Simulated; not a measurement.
All-electron atom: Ta2+ in [Kr] 4d10 4f14 5s1 5p6 5d3 6s1 (not the ground configuration).

All-electron calculation, scalar-relativistic Kohn-Sham, LDA (Slater exchange, Perdew-Wang correlation), spin-polarised, spherical densities, finite nucleus; open shells are filled with parallel spins first (spin-orbit coupling, left out, can overturn this in heavy ions); Fermi nuclear charge, rms radius 5.3507 fm. Program: a radial shooting solver on a logarithmic mesh with Libxc functionals.

Energy parts (hartree):
| part | energy |
|---|---|
| total | -15589.6598 |
| kinetic | 17118.2016 |
| electron-nucleus | -38447.3537 |
| Hartree | 6044.6941 |
| exchange-correlation | -305.2018 |

Orbitals (lengths in bohr, moments of r in powers of bohr; <r^-3> diverges for s and p1/2; r(max) is where P^2 peaks):
orbital	occ.	eigenvalue (hartree)	r(max)	<r^-3>
1s up	1	-2473.711	0.01169	-
1s down	1	-2473.704	0.01169	-
2s up	1	-425.7846	0.06691	-
2s down	1	-425.7754	0.06691	-
2p up	3	-373.4920	0.05477	18730
2p down	3	-373.4837	0.05477	18730
3s up	1	-98.16562	0.1888	-
3s down	1	-98.15960	0.1888	-
3p up	3	-82.60511	0.1866	4153
3p down	3	-82.59890	0.1866	4153
3d up	5	-64.38409	0.1519	537.3
3d down	5	-64.37661	0.1519	537.3
4s up	1	-20.66390	0.4290	-
4s down	1	-20.65196	0.4291	-
4p up	3	-15.55604	0.4497	960.9
4p down	3	-15.54292	0.4497	961.4
4d up	5	-9.00833	0.4615	105.8
4d down	5	-8.99155	0.4615	106.0
4f up	7	-1.76311	0.4406	17.35
4f down	7	-1.73330	0.4400	17.56
5s up	1	-3.52308	0.9848	-
5s down	0	-3.43779	0.9815	-
5p up	3	-2.26489	1.115	139.6
5p down	3	-2.16867	1.111	141.8
5d up	3	-0.84974	1.487	7.878
5d down	0	-0.74536	1.480	7.832
6s up	1	-0.78293	2.460	-
6s down	0	-0.69679	2.499	-

The highest occupied level is 6s up at -21.305 eV. The configuration is held as typed, so some empty levels lie below it. Summed over all electrons, <r^2> = 45.50 bohr^2, which gives a Langevin (diamagnetic) susceptibility term of -36 x 10^-6 cm^3/mol. The electron density at the nucleus is 1.388e+06 e/bohr^3 (large components only). The density falls to 0.001 e/bohr^3 at r = 4.00 bohr. Spin moment in Bohr magnetons: 5.

Run time: the calculation behind this took 0.27 s (wall time) on one thread (processor not recorded).
